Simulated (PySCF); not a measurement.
Level of theory: PySCF with PBE0-D4/def2-TZVP.

```python
import json, numpy as np
from pyscf import gto, dft
from fastk import lowrank_exchange
atoms = """
C     -1.519956    -0.321966    -0.206256
C     -0.473425    -0.063860     0.573787
Si     1.231645     0.118337    -0.115943
Cl     1.963899     2.004533     0.276814
H     -2.522988    -0.444906     0.192567
H     -1.419182    -0.420019    -1.283824
H     -0.629402     0.031592     1.646641
H      2.182948    -0.836172     0.502480
H      1.186461    -0.067542    -1.586268
"""
def scf(charge, spin, dm0=None):
    mol = gto.M(atom=atoms, basis='def2-tzvp', ecp={}, charge=charge, spin=spin, verbose=4, max_memory=5040)
    mf = dft.KS(mol, xc='pbe0').density_fit(auxbasis="def2-universal-jkfit")
    mf.disp = 'd4'
    mf.grids.level = 3
    mf.conv_tol = 1e-8
    mf.max_cycle = 60
    mf.kernel(dm0)
    if not mf.converged:
        mf = mf.newton().run(mf.mo_coeff, mf.mo_occ).undo_soscf()
    return mf
mf = scf(0, 0)
lowrank_exchange(mf)  # same exchange matrices as the stock routine, built faster for response steps
e, occ = np.ravel(mf.mo_energy), np.ravel(mf.mo_occ)
ev = 27.211386245988
occupied, empty = np.sort(e[occ > 0]) * ev, np.sort(e[occ == 0]) * ev
print("highest occupied levels (eV):", np.round(occupied[-6:], 3))
print("lowest empty levels (eV):", np.round(empty[:6], 3))
res = dict(converged=bool(mf.converged), energy=mf.e_tot, dispersion=float(mf.get_dispersion()) if mf.do_disp() else 0.0, nlc=bool(mf.do_nlc()), nao=mf.mol.nao, cycles=mf.cycles,
           occupied=occupied[-8:].tolist(), empty=empty[:8].tolist(), dipole=mf.dip_moment().tolist(), s2=float(mf.spin_square()[0]),
           mulliken=mf.mulliken_pop(verbose=3)[1].tolist(), meta_lowdin=mf.mulliken_meta(verbose=3)[1].tolist())
mf.grids = dft.gen_grid.Grids(mf.mol).set(level=1).build()  # coarser grid for the response steps
for singlet, n in ((True, 6), (False, 3)):
    td = mf.TDA(); td.singlet = singlet; td.nstates = n; td.conv_tol = 1e-4; td.kernel(); td.analyze(verbose=3)
    res["singlets" if singlet else "triplets"] = dict(e=(td.e * ev).tolist(), converged=np.ravel(td.converged).tolist(), f=td.oscillator_strength().tolist() if singlet else None)
dm = mf.make_rdm1()
res["vertical"] = []
for charge, spin in [(1, 1)]:
    ion = scf(charge, spin, np.array([dm / 2, dm / 2]) if dm.ndim == 2 else dm.sum(0))
    res["vertical"].append(dict(charge=charge, spin=spin, energy=ion.e_tot, converged=bool(ion.converged), s2=float(ion.spin_square()[0]), homo=float(np.ravel(ion.mo_energy)[np.ravel(ion.mo_occ) > 0].max() * ev)))
json.dump(res, open("result.json", "w"))
```

Output (fastk is a local helper that only speeds up exchange builds; the second block of atomic charges is the meta-Löwdin one):

```
nuclear repulsion = 194.201792340017
number of shells = 68
number of NR pGTOs = 258
number of NR cGTOs = 166
basis = def2-tzvp
ecp = {}

******** <class 'pyscf.df.df_jk.DFRKS'> ********
method = DFRKS
initial guess = minao
damping factor = 0
level_shift factor = 0
DIIS = <class 'pyscf.scf.diis.CDIIS'>
diis_start_cycle = 1
diis_space = 8
diis_damp = 0
SCF conv_tol = 1e-08
SCF conv_tol_grad = None
SCF max_cycles = 60
direct_scf = False
XC library pyscf.dft.libxc version 7.1.2
    S. Lehtola, C. Steigemann, M. J. T. Oliveira, and M. A. L. Marques,  SoftwareX 7, 1–5 (2018)
XC functionals = pbe0
    C. Adamo and V. Barone,  J. Chem. Phys. 110, 6158 (1999)
    M. Ernzerhof and G. E. Scuseria,  J. Chem. Phys. 110, 5029 (1999)
radial grids:
    Treutler-Ahlrichs [JCP 102, 346 (1995); DOI:10.1063/1.469408] (M4) radial grids

becke partition: Becke, JCP 88, 2547 (1988); DOI:10.1063/1.454033
grids dens level: 3
symmetrized grids: False
small_rho_cutoff = 0
Initial guess from minao.
tot grids = 115336
******** <class 'pyscf.df.df.DF'> ********
auxbasis = def2-universal-jkfit
Calc dispersion correction with DFTD4.
Parameters: xc=pbe0, atm=True
init E= -828.789606088541
  HOMO = -0.331584240370865  LUMO = -0.0983135964600272  gap/eV = 6.34762
cycle= 1 E= -828.592381188067  delta_E= 0.197  |g|= 0.343  |ddm|= 2.21
  HOMO = -0.260832225699961  LUMO = -0.00818839831709184  gap/eV = 6.87479
cycle= 2 E= -828.589033471125  delta_E= 0.00335  |g|= 0.362  |ddm|= 0.535
  HOMO = -0.309390887766884  LUMO = -0.035437066860144  gap/eV = 7.45466
cycle= 3 E= -828.621898878847  delta_E= -0.0329  |g|= 0.0303  |ddm|= 0.292
  HOMO = -0.307807494872037  LUMO = -0.0341244898287307  gap/eV = 7.44729
cycle= 4 E= -828.622019075957  delta_E= -0.00012  |g|= 0.0209  |ddm|= 0.0326
  HOMO = -0.307688304347225  LUMO = -0.0338265842526013  gap/eV = 7.45216
cycle= 5 E= -828.622118748891  delta_E= -9.97e-05  |g|= 0.00605  |ddm|= 0.0151
  HOMO = -0.307744591018149  LUMO = -0.0338575744168885  gap/eV = 7.45285
cycle= 6 E= -828.622127840428  delta_E= -9.09e-06  |g|= 0.00178  |ddm|= 0.00485
  HOMO = -0.307737797042896  LUMO = -0.0338546966740871  gap/eV = 7.45274
cycle= 7 E= -828.622128601944  delta_E= -7.62e-07  |g|= 0.000149  |ddm|= 0.00129
  HOMO = -0.307718426439657  LUMO = -0.0338379203365271  gap/eV = 7.45267
cycle= 8 E= -828.622128606872  delta_E= -4.93e-09  |g|= 3.65e-05  |ddm|= 0.000157
  HOMO = -0.30772267631509  LUMO = -0.0338416477445804  gap/eV = 7.45268
Extra cycle  E= -828.622128606863  delta_E= 9.55e-12  |g|= 3.6e-05  |ddm|= 6.52e-05
converged SCF energy = -828.622128606863
highest occupied levels (eV): [-10.918 -10.563  -9.918  -8.876  -8.724  -8.374]
lowest empty levels (eV): [-0.921  0.789  1.062  1.728  1.863  2.197]
Calc dispersion correction with DFTD4.
Parameters: xc=pbe0, atm=True
Dipole moment(X, Y, Z, Debye): -1.45356, -1.32168, -0.05724
 ** Mulliken atomic charges  **
charge of    0C =     -0.23918
charge of    1C =     -0.23667
charge of    2Si =      0.38150
charge of    3Cl =     -0.25982
charge of    4H =      0.13495
charge of    5H =      0.13535
charge of    6H =      0.12934
charge of    7H =     -0.02096
charge of    8H =     -0.02452
 ** Mulliken atomic charges  **
charge of    0C =     -0.20620
charge of    1C =     -0.36574
charge of    2Si =      0.68942
charge of    3Cl =     -0.30801
charge of    4H =      0.12865
charge of    5H =      0.12321
charge of    6H =      0.13321
charge of    7H =     -0.09696
charge of    8H =     -0.09759
tot grids = 35448

******** <class 'pyscf.tdscf.rks.TDA'> for <class 'pyscf.df.df_jk.DFRKS'> ********
nstates = 6 singlet
deg_eia_thresh = 1.000e-03
wfnsym = None
conv_tol = 0.0001
eigh lindep = 1e-12
eigh level_shift = 0
eigh max_cycle = 100

Excitation energies (eV)
[6.35317958 6.69712509 7.37348997 7.56209303 8.03418929 8.13798118]

** Singlet excitation energies and oscillator strengths **
Excited State   1:      6.35318 eV    195.15 nm  f=0.0033
Excited State   2:      6.69713 eV    185.13 nm  f=0.0177
Excited State   3:      7.37349 eV    168.15 nm  f=0.3406
Excited State   4:      7.56209 eV    163.95 nm  f=0.0321
Excited State   5:      8.03419 eV    154.32 nm  f=0.1193
Excited State   6:      8.13798 eV    152.35 nm  f=0.0146

******** <class 'pyscf.tdscf.rks.TDA'> for <class 'pyscf.df.df_jk.DFRKS'> ********
nstates = 3 triplet
deg_eia_thresh = 1.000e-03
wfnsym = None
conv_tol = 0.0001
eigh lindep = 1e-12
eigh level_shift = 0
eigh max_cycle = 100

Excitation energies (eV)
[4.22055143 5.8130546  6.49609441]

** Triplet excitation energies and oscillator strengths **
Excited State   1:      4.22055 eV    293.76 nm  f=0.0000
Excited State   2:      5.81305 eV    213.29 nm  f=0.0000
Excited State   3:      6.49609 eV    190.86 nm  f=0.0000

nuclear repulsion = 194.201792340017
number of shells = 68
number of NR pGTOs = 258
number of NR cGTOs = 166
basis = def2-tzvp
ecp = {}

******** <class 'pyscf.df.df_jk.DFUKS'> ********
method = DFUKS
initial guess = minao
damping factor = 0
level_shift factor = 0
DIIS = <class 'pyscf.scf.diis.CDIIS'>
diis_start_cycle = 1
diis_space = 8
diis_damp = 0
SCF conv_tol = 1e-08
SCF conv_tol_grad = None
SCF max_cycles = 60
direct_scf = False
number electrons alpha = 24  beta = 23
XC library pyscf.dft.libxc version 7.1.2
    S. Lehtola, C. Steigemann, M. J. T. Oliveira, and M. A. L. Marques,  SoftwareX 7, 1–5 (2018)
XC functionals = pbe0
    C. Adamo and V. Barone,  J. Chem. Phys. 110, 6158 (1999)
    M. Ernzerhof and G. E. Scuseria,  J. Chem. Phys. 110, 5029 (1999)
radial grids:
    Treutler-Ahlrichs [JCP 102, 346 (1995); DOI:10.1063/1.469408] (M4) radial grids

becke partition: Becke, JCP 88, 2547 (1988); DOI:10.1063/1.454033
grids dens level: 3
symmetrized grids: False
small_rho_cutoff = 0
tot grids = 115336
******** <class 'pyscf.df.df.DF'> ********
auxbasis = def2-universal-jkfit
Calc dispersion correction with DFTD4.
Parameters: xc=pbe0, atm=True
init E= -828.621266523355
  alpha nocc = 24  HOMO = -0.30771799174877  LUMO = -0.0338376104934426
  beta  nocc = 23  HOMO = -0.32060389489851  LUMO = -0.30771799174877

WARN: HOMO -0.30771799174877 >= LUMO -0.30771799174877

cycle= 1 E= -828.190286060133  delta_E= 0.431  |g|= 0.256  |ddm|= 0.385
  alpha nocc = 24  HOMO = -0.50861508286832  LUMO = -0.337148868630454
  beta  nocc = 23  HOMO = -0.513731904825251  LUMO = -0.499653703177721
  HOMO = -0.508615082868  LUMO = -0.499653703178  gap/eV = 0.24385
cycle= 2 E= -828.01091599905  delta_E= 0.179  |g|= 0.574  |ddm|= 0.735
  alpha nocc = 24  HOMO = -0.553657263701654  LUMO = -0.250902886766472
  beta  nocc = 23  HOMO = -0.530171880845831  LUMO = -0.48119736497069
  HOMO = -0.530171880846  LUMO = -0.481197364971  gap/eV = 1.33266
cycle= 3 E= -828.226175290768  delta_E= -0.215  |g|= 0.139  |ddm|= 0.605
  alpha nocc = 24  HOMO = -0.526151982090524  LUMO = -0.244857449052009
  beta  nocc = 23  HOMO = -0.5057042349437  LUMO = -0.466522051416607
  HOMO = -0.505704234944  LUMO = -0.466522051417  gap/eV = 1.06620
cycle= 4 E= -828.238565663988  delta_E= -0.0124  |g|= 0.015  |ddm|= 0.145
  alpha nocc = 24  HOMO = -0.521185970696712  LUMO = -0.241145964600729
  beta  nocc = 23  HOMO = -0.509067352403666  LUMO = -0.456381968426832
  HOMO = -0.509067352404  LUMO = -0.456381968427  gap/eV = 1.43364
cycle= 5 E= -828.238725734936  delta_E= -0.00016  |g|= 0.0126  |ddm|= 0.0288
  alpha nocc = 24  HOMO = -0.523047119557592  LUMO = -0.240993808343958
  beta  nocc = 23  HOMO = -0.510973238428199  LUMO = -0.455991453765279
  HOMO = -0.510973238428  LUMO = -0.455991453765  gap/eV = 1.49613
cycle= 6 E= -828.23883148611  delta_E= -0.000106  |g|= 0.00645  |ddm|= 0.0132
  alpha nocc = 24  HOMO = -0.524019015218447  LUMO = -0.240519960281922
  beta  nocc = 23  HOMO = -0.511867168745264  LUMO = -0.455750232343217
  HOMO = -0.511867168745  LUMO = -0.455750232343  gap/eV = 1.52702
cycle= 7 E= -828.238876160172  delta_E= -4.47e-05  |g|= 0.00274  |ddm|= 0.0085
  alpha nocc = 24  HOMO = -0.52437338745  LUMO = -0.240235927373021
  beta  nocc = 23  HOMO = -0.512205482676088  LUMO = -0.455602845605579
  HOMO = -0.512205482676  LUMO = -0.455602845606  gap/eV = 1.54024
cycle= 8 E= -828.238896315276  delta_E= -2.02e-05  |g|= 0.00165  |ddm|= 0.00823
  alpha nocc = 24  HOMO = -0.524465735378792  LUMO = -0.240151844816939
  beta  nocc = 23  HOMO = -0.512381916715974  LUMO = -0.455517588194372
  HOMO = -0.512381916716  LUMO = -0.455517588194  gap/eV = 1.54736
cycle= 9 E= -828.238905946658  delta_E= -9.63e-06  |g|= 0.00123  |ddm|= 0.00541
  alpha nocc = 24  HOMO = -0.524590417850089  LUMO = -0.240076598630193
  beta  nocc = 23  HOMO = -0.512655213057437  LUMO = -0.455483004041621
  HOMO = -0.512655213057  LUMO = -0.455483004042  gap/eV = 1.55574
cycle= 10 E= -828.23891462615  delta_E= -8.68e-06  |g|= 0.000838  |ddm|= 0.00596
  alpha nocc = 24  HOMO = -0.524619885582794  LUMO = -0.240114750920057
  beta  nocc = 23  HOMO = -0.512915461965099  LUMO = -0.455503891501415
  HOMO = -0.512915461965  LUMO = -0.455503891501  gap/eV = 1.56225
cycle= 11 E= -828.238921566867  delta_E= -6.94e-06  |g|= 0.000603  |ddm|= 0.00597
  alpha nocc = 24  HOMO = -0.524480863209028  LUMO = -0.240134192303533
  beta  nocc = 23  HOMO = -0.513327260459106  LUMO = -0.455429191354796
  HOMO = -0.513327260459  LUMO = -0.455429191355  gap/eV = 1.57549
cycle= 12 E= -828.23893119982  delta_E= -9.63e-06  |g|= 0.000402  |ddm|= 0.0127
  alpha nocc = 24  HOMO = -0.524365769892204  LUMO = -0.240238049091268
  beta  nocc = 23  HOMO = -0.513563624293295  LUMO = -0.455482586040677
  HOMO = -0.513563624293  LUMO = -0.455482586041  gap/eV = 1.58047
cycle= 13 E= -828.238933732007  delta_E= -2.53e-06  |g|= 0.000205  |ddm|= 0.00633
  alpha nocc = 24  HOMO = -0.524287923029532  LUMO = -0.240240323741304
  beta  nocc = 23  HOMO = -0.51371812086101  LUMO = -0.455453464543755
  HOMO = -0.513718120861  LUMO = -0.455453464544  gap/eV = 1.58546
cycle= 14 E= -828.238934618232  delta_E= -8.86e-07  |g|= 0.000243  |ddm|= 0.00436
  alpha nocc = 24  HOMO = -0.524176712905893  LUMO = -0.240299101803664
  beta  nocc = 23  HOMO = -0.51375502802302  LUMO = -0.455489092320136
  HOMO = -0.513755028023  LUMO = -0.45548909232  gap/eV = 1.58550
cycle= 15 E= -828.23893486471  delta_E= -2.46e-07  |g|= 8.98e-05  |ddm|= 0.00185
  alpha nocc = 24  HOMO = -0.524140144402242  LUMO = -0.240310292494378
  beta  nocc = 23  HOMO = -0.513758236201045  LUMO = -0.455480375399176
  HOMO = -0.513758236201  LUMO = -0.455480375399  gap/eV = 1.58582
cycle= 16 E= -828.23893490477  delta_E= -4.01e-08  |g|= 7.36e-05  |ddm|= 0.000496
  alpha nocc = 24  HOMO = -0.524111775034952  LUMO = -0.240318908216626
  beta  nocc = 23  HOMO = -0.513800512491948  LUMO = -0.455471649035502
  HOMO = -0.513800512492  LUMO = -0.455471649036  gap/eV = 1.58721
cycle= 17 E= -828.238934951037  delta_E= -4.63e-08  |g|= 3.47e-05  |ddm|= 0.00117
  alpha nocc = 24  HOMO = -0.52410576027493  LUMO = -0.240320987278924
  beta  nocc = 23  HOMO = -0.513818935519459  LUMO = -0.45547521164827
  HOMO = -0.513818935519  LUMO = -0.455475211648  gap/eV = 1.58761
cycle= 18 E= -828.238934955891  delta_E= -4.85e-09  |g|= 3.55e-05  |ddm|= 0.000424
  alpha nocc = 24  HOMO = -0.524092925125824  LUMO = -0.240326027212976
  beta  nocc = 23  HOMO = -0.513810235818765  LUMO = -0.455475091540375
  HOMO = -0.513810235819  LUMO = -0.45547509154  gap/eV = 1.58738
Extra cycle  E= -828.238934954779  delta_E= 1.11e-09  |g|= 5.88e-05  |ddm|= 7.56e-05
converged SCF energy = -828.238934954779  <S^2> = 0.75723744  2S+1 = 2.0072244
```

Cost: about 90 core-seconds (a rough figure).
